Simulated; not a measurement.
C5H8AlN: where a starting geometry ends

The starting geometry of this gas-phase singlet was optimised with GFN2-xTB.

```xyz
15

C     1.2249   -2.2095    3.2541
C     0.1787   -1.7022    2.6213
C     0.2043   -1.2336    1.2123
C    -1.0020   -1.5110    0.4986
C    -1.4967    1.8722    1.7089
Al   -0.2925    0.7024    0.6682
N    -2.0013   -1.5847   -0.0744
H     2.1805   -2.3304    2.7696
H     1.1691   -2.5149    4.2845
H    -0.7696   -1.5927    3.1338
H     1.0652   -1.6331    0.6600
H     0.3928    1.0153   -0.6742
H    -1.6617    2.8457    1.2330
H    -1.1083    2.0714    2.7161
H    -2.4846    1.4127    1.8451
```

Question: Where would you expect an optimisation with r2SCAN-D4/def2-SVP to take it?

Answer: A new bond forms, giving a structure given below by its coordinates. Distances that change by over a tenth: C3–Al6 (2.07 → 2.30 Å), C4–Al6 (2.33 → 2.07 Å). Contacts that close: Al6–N7 (2.95 → 2.09 Å).

The energy falls by 0.31 eV over 20 steps:

```
step  E − E(last) (eV)
   1             0.309
   3             0.166
   5             0.142
   7             0.122
   9             0.064
  12             0.004
  14             0.000
  16             0.000
  18             0.000
  20             0.000
```

Final geometry (Å):

```yaml
atoms:
  - { symbol: C, position_ang: [1.1296, -2.0005, 3.3601] }
  - { symbol: C, position_ang: [0.0813, -1.6652, 2.5897] }
  - { symbol: C, position_ang: [0.1521, -1.4644, 1.1374] }
  - { symbol: C, position_ang: [-0.9883, -1.4510, 0.3383] }
  - { symbol: C, position_ang: [-1.3889, 1.6031, 1.8077] }
  - { symbol: Al, position_ang: [-0.5790, 0.5766, 0.3693] }
  - { symbol: N, position_ang: [-1.8423, -0.9294, -0.3267] }
  - { symbol: H, position_ang: [2.1199, -2.1854, 2.9311] }
  - { symbol: H, position_ang: [1.0235, -2.0935, 4.4433] }
  - { symbol: H, position_ang: [-0.8968, -1.4899, 3.0549] }
  - { symbol: H, position_ang: [1.0738, -1.7774, 0.6269] }
  - { symbol: H, position_ang: [0.3871, 1.0202, -0.7972] }
  - { symbol: H, position_ang: [-1.9089, 2.4973, 1.4238] }
  - { symbol: H, position_ang: [-0.6329, 1.9554, 2.5301] }
  - { symbol: H, position_ang: [-2.1314, 1.0113, 2.3681] }
```

The end wasn't checked by frequencies. Run with an electronic-structure code, 2.7 min on 2 threads of AMD EPYC (Zen 3) (shared host).
